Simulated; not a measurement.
The numbers below are computed, except where a source is named.
These are the eigenvalues of the occupied orbitals of an atom or ion with whole-number occupations (hartree). Level of theory: Dirac Kohn-Sham, BLYP, spin-unpolarised, spherical densities, finite nucleus; Fermi nuclear charge, rms radius of each element as measured or else 0.836 A^(1/3) + 0.57 fm (a radial shooting solver on a logarithmic mesh with Libxc functionals).

1s1/2: -6068.984
2s1/2: -1201.389
2p1/2: -1167.231
2p3/2: -874.2489
3s1/2: -316.9954
3p1/2: -300.6405
3p3/2: -230.7057
3d3/2: -205.0458
3d5/2: -192.2962
4s1/2: -87.85369
4p1/2: -80.02651
4p3/2: -60.55438
4d3/2: -48.29200
4d5/2: -44.97319
4f5/2: -28.82722
4f7/2: -27.87489
5s1/2: -21.75762
5p1/2: -18.38460
5p3/2: -13.07098
5d3/2: -8.14740
5d5/2: -7.37541
6s1/2: -3.92920
6p1/2: -2.83452
6p3/2: -1.90425
5f5/2: -1.77631
5f7/2: -1.64001
6d3/2: -0.72998
6d5/2: -0.66332
7d3/2: -0.17292
7d5/2: -0.16501

Which element is it, and in what charge state? The configuration may be excited. Open shells, if any, are shared by 2j + 1.

Answer. Z = 106, seaborgium, charge +1: Sg+ in [Rn] 5f14 6d3 7d2. The list shows which subshells hold electrons but not how many an open one holds; the 1s level, -6069 hartree, gives Z - s = 110.2 by -(Z - s)^2/2, which with screening and relativity narrows Z to a few neighbours, and the depths of the outer levels then fix element, charge and occupations together.

The calculation behind this needed 0.29 s of wall time on one thread (processor not recorded).
